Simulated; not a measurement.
Neutral berkelium, 97 electrons, occupied as [Rn] 5f9 7s2.

Method: Dirac Kohn-Sham, revPBE, spin-unpolarised, spherical densities, point nucleus; open shells fill j = l - 1/2 first; computed with a radial shooting solver on a logarithmic mesh with Libxc functionals.

Energy parts (eV):
| part | energy |
|---|---|
| total | -877018.69 |
| kinetic | 1112333.57 |
| electron-nucleus | -2299498.11 |
| Hartree | 324564.58 |
| exchange-correlation | -14418.72 |

Orbitals (lengths in bohr, moments of r in powers of bohr; r(max) is where P^2 peaks):
| orbital | occ. | eigenvalue (eV) | <r^4> | r(max) | <1/r> |
|---|---|---|---|---|---|
| 1s1/2 | 2 | -132012.1 | 1.462e-07 | 0.007332 | 136.2 |
| 2s1/2 | 2 | -25159.63 | 0.00001930 | 0.04463 | 34.81 |
| 2p1/2 | 2 | -24287.83 | 0.00001088 | 0.03137 | 34.64 |
| 2p3/2 | 4 | -19285.48 | 0.00002260 | 0.04098 | 24.24 |
| 3s1/2 | 2 | -6455.585 | 0.0006859 | 0.1264 | 12.56 |
| 3p1/2 | 2 | -6061.793 | 0.0005769 | 0.1167 | 12.44 |
| 3p3/2 | 4 | -4892.958 | 0.0009812 | 0.1356 | 9.677 |
| 3d3/2 | 4 | -4287.854 | 0.0006121 | 0.1039 | 9.581 |
| 3d5/2 | 6 | -4058.550 | 0.0007099 | 0.1088 | 9.058 |
| 4s1/2 | 2 | -1693.642 | 0.01355 | 0.2806 | 5.385 |
| 4p1/2 | 2 | -1513.933 | 0.01364 | 0.2762 | 5.264 |
| 4p3/2 | 4 | -1201.121 | 0.02191 | 0.3123 | 4.319 |
| 4d3/2 | 4 | -920.8572 | 0.02227 | 0.2993 | 4.144 |
| 4d5/2 | 6 | -864.5264 | 0.02528 | 0.3094 | 3.960 |
| 4f5/2 | 6 | -495.4047 | 0.02462 | 0.2599 | 3.712 |
| 4f7/2 | 8 | -480.0800 | 0.02615 | 0.2643 | 3.643 |
| 5s1/2 | 2 | -383.1673 | 0.2290 | 0.5751 | 2.425 |
| 5p1/2 | 2 | -310.8187 | 0.2689 | 0.5888 | 2.309 |
| 5p3/2 | 4 | -232.2701 | 0.4376 | 0.6618 | 1.951 |
| 5d3/2 | 4 | -127.3614 | 0.6999 | 0.7054 | 1.730 |
| 5d5/2 | 6 | -115.6959 | 0.8091 | 0.7286 | 1.658 |
| 5f5/2 | 6 | -4.0133 | 10.03 | 0.8903 | 1.107 |
| 5f7/2 | 3 | -2.5735 | 14.26 | 0.9094 | 1.066 |
| 6s1/2 | 2 | -53.9529 | 5.714 | 1.214 | 1.008 |
| 6p1/2 | 2 | -32.9039 | 9.558 | 1.322 | 0.8883 |
| 6p3/2 | 4 | -20.8451 | 19.58 | 1.535 | 0.7293 |
| 6d3/2 | 0 | -1.0988 | 740.4 | 2.309 | 0.3727 |
| 6d5/2 | 0 | -0.7112 | 1383 | 2.544 | 0.3280 |
| 7s1/2 | 2 | -3.8756 | 542.5 | 3.358 | 0.3125 |
| 7p1/2 | 0 | -1.2846 | 2448 | 4.450 | 0.2208 |
| 7p3/2 | 0 | -0.7775 | 5440 | 5.414 | 0.1793 |

The highest occupied level is 5f7/2 at -2.573 eV. For comparison, the ionisation energy in NIST's Atomic Spectra Database is 6.198 eV (measured). In exact Kohn-Sham theory the highest level is minus the ionisation energy, but local and semilocal functionals leave it too shallow, through self-interaction and a potential that decays too fast; potentials with the right tail come closer. Summed over all electrons, <r^2> = 93.11 bohr^2, which gives a Langevin (diamagnetic) susceptibility term of -73.7 x 10^-6 cm^3/mol.

Beside tabulated values, note that spin-unpolarised runs miss the spin-polarisation part of the exchange energy of open shells.

Run time: the run behind this took 0.34 s (wall time) on one thread (processor not recorded).
